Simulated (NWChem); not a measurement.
```json
[
 {"": "A", "SMILES": "[O+]#[C-]->[Ag][OH]", "formula": "CHAgO2", "geometry optimised at": "PBE0/def2-SVP"},
 {"": "B", "SMILES": "[BeH][Cl]", "formula": "BeHCl", "geometry optimised at": "PBE-D3(BJ)/def2-SVP"},
 {"": "C", "SMILES": "[F][In]([F])[Br]", "formula": "InBrF2", "geometry optimised at": "PBE0/def2-SVP"},
 {"": "D", "SMILES": "[NH2][Sn][NH2]", "formula": "SnN2H4, singlet", "geometry optimised at": "PBE0/def2-SVP"}
]
```

**Question.** Rank by dipole moment, lowest first, as NWChem gives it at CAM-B3LYP/def2-SVP; def2 core potentials past Kr. Flexible species stand in one conformer each, which need not be the lowest.

**Answer.** B (0.46 D), D (0.80 D), C (1.45 D), A (4.17 D)
